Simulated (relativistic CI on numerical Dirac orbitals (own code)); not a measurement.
What each ingredient does to the levels of Th LIV

Base calculation: Dirac-Coulomb-Breit CI, orbitals from a KLI potential per configuration, model QED, unscaled Slater integrals.

Configuration list (outside the closed core [Ar] 3d10): 4s2.4p6.4d, 4s2.4p6.4f, 4s2.4p5.4d2, 4s2.4p5.4d.4f, 4s.4p6.4d2, 4s.4p6.4d.4f, 4s2.4p6.5s, 4s2.4p6.5p, 4s2.4p6.5d, 4p6.4d2.4f, 4s2.4p5.4d.5s, 4s2.4p6.5f, 4s.4p6.4f.5s, 4s2.4p5.4d.5p, 4s2.4p6.5g, 4s2.4p5.4d.5d, 4s.4p6.4d.5s, 4p6.4d3, 4p5.4d4, 4p5.4d3.4f, 4p6.4d.4f2, 4p6.4f3, 4p5.4d2.4f2, 4p5.4d.4f3, 4p6.4f2.5s, 4s.4p6.4f2, 4s.4p5.4f3, 4s.4p6.4f.5p, 4s.4p5.4f2.5p, 4p6.4f2.5p. Double excitations out of closed p, d and f shells are left out; levels of such configurations are missing from the list, as are those of other unlisted configurations, and high levels can miss mixing partners. These lack a partner that the ground configuration has and come out too high: 4s2.4p5.4d.5s, 4s2.4p5.4d.5p, 4s2.4p5.4d.5d, 4s2.4p6.5d, 4s2.4p6.5f.

Variants: (1) Breit term removed. Shifts of the energy above 4s2.4p6.4d 2D_3/2, in eV, for the lowest level and the first level of each name with at least 55 % of one term (blank where a level changes its place among those of its configuration and J or its character, or is not in the variant):

```
                Level     Base    Δ(1)
    4s2.4p6.4d 2D_3/2    0.000   0.000
    4s2.4p6.4d 2D_5/2   54.237  +0.984
  4s2.4p5.4d2 4D°_1/2  214.244  +0.722
  4s2.4p5.4d2 4G°_9/2  266.553  +1.894
 4s2.4p5.4d2 2H°_11/2  272.610  +2.114
  4s2.4p5.4d2 2G°_9/2  283.469  +1.924
  4s2.4p5.4d2 2P°_1/2  308.321  +1.645
 4s2.4p5.4d2 4G°_11/2  320.531  +2.955
   4s2.4p6.4f 2F°_5/2  333.313  +1.736
 4s2.4p5.4d.4f 4G_5/2  513.616  +2.353
 4s2.4p5.4d.4f 4D_1/2  527.064  +2.312
4s2.4p5.4d.4f 4I_13/2  546.416  +3.496
```

At this charge energies of transitions that change n are usually good to better than 1 %, and those within a shell (Δn = 0) to a few per cent.

Ionisation energy from the two ground configurations alone: base 3085.12 eV; Breit term removed 3087.75 eV. The NIST ASD value (theoretical) is 3086 eV.

LS names give the leading component of a level, which can be under half, so a name can repeat, a term be missing and a line seem to break the LS rules.

Cost: of two timed runs behind this, the shorter needed 22 s of wall time and the longer 25 s, on one thread of Arm Neoverse N1. The hosts were shared with other jobs.
